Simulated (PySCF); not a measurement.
CH8FNOSi2, SMILES C[Si@H](N)[Si@@H](O)F. Atoms are numbered in the order given.

```xyz
14

C     -1.2019     0.8364     1.8020
Si    -1.2039     0.3063    -0.0102
N     -1.8860    -1.2494    -0.3906
Si     1.0201     0.0940    -0.6970
O      1.9313     1.1339     0.2291
F      1.4482    -1.4559    -0.3519
H     -0.6887     0.0876     2.4267
H     -2.2248     0.9688     2.1914
H     -0.6613     1.7914     1.9100
H     -1.9326     1.3410    -0.8056
H     -2.8765    -1.4361    -0.2643
H     -1.3326    -2.0769    -0.1857
H      1.3463     0.2635    -2.1442
H      2.8718     1.2174     0.0291
```
Charge 0, spin multiplicity 1.

Geometry optimised at B3LYP-D3(BJ)/def2-SVP. The structure was generated by enumeration; whether it is a known compound was not checked. Other conformers were not sampled.

Calculation: PBE/def2-TZVP (PySCF).

ESP charges are fitted to the potential on shells at 1.4 to 2.0 van der Waals radii. Atomic charges (e):

```json
[
 {"atom": "C1", "Löwdin": "-0.47", "IAO": "-0.75", "ESP fit": "-0.84", "meta-Löwdin": "-0.61"},
 {"atom": "Si2", "Löwdin": "0.07", "IAO": "0.72", "ESP fit": "0.78", "meta-Löwdin": "0.59"},
 {"atom": "N3", "Löwdin": "-0.26", "IAO": "-0.83", "ESP fit": "-1.11", "meta-Löwdin": "-0.71"},
 {"atom": "Si4", "Löwdin": "-0.03", "IAO": "1.06", "ESP fit": "0.37", "meta-Löwdin": "0.95"},
 {"atom": "O5", "Löwdin": "-0.11", "IAO": "-0.77", "ESP fit": "-0.65", "meta-Löwdin": "-0.72"},
 {"atom": "F6", "Löwdin": "-0.02", "IAO": "-0.53", "ESP fit": "-0.23", "meta-Löwdin": "-0.50"},
 {"atom": "H7", "Löwdin": "0.13", "IAO": "0.16", "ESP fit": "0.22", "meta-Löwdin": "0.13"},
 {"atom": "H8", "Löwdin": "0.13", "IAO": "0.16", "ESP fit": "0.20", "meta-Löwdin": "0.13"},
 {"atom": "H9", "Löwdin": "0.14", "IAO": "0.17", "ESP fit": "0.21", "meta-Löwdin": "0.14"},
 {"atom": "H10", "Löwdin": "-0.02", "IAO": "-0.12", "ESP fit": "-0.15", "meta-Löwdin": "-0.10"},
 {"atom": "H11", "Löwdin": "0.15", "IAO": "0.27", "ESP fit": "0.42", "meta-Löwdin": "0.23"},
 {"atom": "H12", "Löwdin": "0.16", "IAO": "0.27", "ESP fit": "0.40", "meta-Löwdin": "0.24"},
 {"atom": "H13", "Löwdin": "-0.05", "IAO": "-0.16", "ESP fit": "-0.09", "meta-Löwdin": "-0.12"},
 {"atom": "H14", "Löwdin": "0.17", "IAO": "0.37", "ESP fit": "0.46", "meta-Löwdin": "0.35"}
]
```

Computed Mayer and Wiberg (Löwdin basis) orders of the bonds:
| bond | Mayer | Wiberg |
|---|---|---|
| C1–Si2 | 0.94 | 1.22 |
| Si2–N3 | 1.19 | 1.53 |
| Si2–Si4 | 0.93 | 0.98 |
| Si4–O5 | 1.24 | 1.72 |
| Si4–F6 | 1.08 | 1.68 |
| C1–H7 | 0.95 | 0.90 |
| C1–H8 | 0.94 | 0.90 |
| C1–H9 | 0.94 | 0.90 |
| Si2–H10 | 0.93 | 0.89 |
| N3–H11 | 0.92 | 0.96 |
| N3–H12 | 0.91 | 0.95 |
| Si4–H13 | 0.90 | 0.92 |
| O5–H14 | 0.88 | 1.02 |
